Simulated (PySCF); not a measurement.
ethylene glycol cation (C2H6O2), SMILES OCCO (connectivity only; charge and spin as stated), charge +1, multiplicity 2. Atoms are numbered in the order given.

```xyz
10

O      1.2196    -0.3135     0.4727
C      0.6502     0.6686    -0.3290
C     -0.8330     0.3462    -0.4236
O     -1.2121    -0.7602     0.2878
H      2.1890    -0.2042     0.5875
H      0.8067     1.7020     0.0876
H      1.1208     0.7152    -1.3490
H     -1.4973     1.2116    -0.1221
H     -1.1855     0.2215    -1.4935
H     -0.3968    -1.1457     0.7219
```
Charge +1, spin multiplicity 2.

Geometry: PBE-D3(BJ)/def2-SVP. The geometry has at least one imaginary mode, so it is a saddle point at that level. The multiplicity is an assumed one; other spin states were not compared. The values are those of a single conformer.

Two levels are set side by side: PBE/pcH-1 (PySCF) and B3LYP/pcH-1 (PySCF). Contact hyperfine couplings, same geometry. Differences are taken from unrounded values.

```tsv
quantity	B3LYP	PBE	PBE minus B3LYP
A(iso) of 17O, atom O1 (MHz)	-14.4	-10.2	4.2
A(iso) of 13C, atom C2 (MHz)	-20.5	-20.0	0.5
A(iso) of 13C, atom C3 (MHz)	-40.1	-31.2	8.8
A(iso) of 17O, atom O4 (MHz)	-39.9	-19.7	20.2
A(iso) of 1H, atom H5 (MHz)	-12.8	-13.2	-0.4
A(iso) of 1H, atom H6 (MHz)	161.1	175.6	14.5
A(iso) of 1H, atom H7 (MHz)	150.3	164.9	14.6
A(iso) of 1H, atom H8 (MHz)	303.7	265.4	-38.3
A(iso) of 1H, atom H9 (MHz)	323.2	282.1	-41.1
A(iso) of 1H, atom H10 (MHz)	-35.7	-26.7	9.0
```

Rough cost on one machine, each run with all the roots and properties that it gave: B3LYP against PBE within a factor of 2.
